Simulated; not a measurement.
Consider the ligand exchange at the Al–O bond: `CC[O][AlH][F]` + `N=C=O` → `O=C=[N][AlH][F]` + `CCO`.

Gas-phase electronic energies from the program, PBE0-D4/def2-TZVP geometries. CCSD(T)/CBS adds triple-zeta CCSD(T) − MP2 to the extrapolated MP2 energy (def2 sets, frozen cores). This one scheme is used for every species. One conformer a species, not always the lowest.

| level | ΔE (kJ/mol) |
| --- | --- |
| SCS-MP2/def2-QZVPP | -10.7 |
| CCSD/CBS(def2) | -12.3 |

(1) What does CCSD(T)/CBS give? (Estimate.)

Largest T1 diagnostic among the species: 0.018.

Answers

(1) Computed: -10.4 kJ/mol. The listed levels differ from it by -0.3, -1.9 kJ/mol.

In def2-TZVPP, CCSD(T) changes the Hartree–Fock value by +11.3 kJ/mol (the triples alone add +1.9 kJ/mol) and MP2 changes it by +11.0 kJ/mol. From BLYP to BHLYP (50 % exact exchange), in def2-TZVPP and without D4, ΔE moves by −8.7 kJ/mol. Leaving LDA and LC-ωPBE aside and taking each functional with its dispersion term where it has one, the values, not all of them listed here, spread over 10.3 kJ/mol, from PBE-QIDH to BLYP-D4. LDA lies +4.0 kJ/mol from PBE without D4.

CCSD(T)/CBS has its own doubt, a few kJ/mol and more with outer-core shells, so smaller differences from it don't rank the levels.

Wall-clock times of runs on species here (4 to 11 atoms): BLYP-D4/def2-TZVPP single point (4 runs), 0.95 to 1.9 s each; PBE0-D4/def2-TZVP vibrational analysis (4 runs), 16 to 97 s each. They ran on 2 to 4 threads of AMD EPYC 7R13 or Intel Xeon Platinum 8488C (where recorded). Some hosts were shared, so the times are rough. The program was a development build.
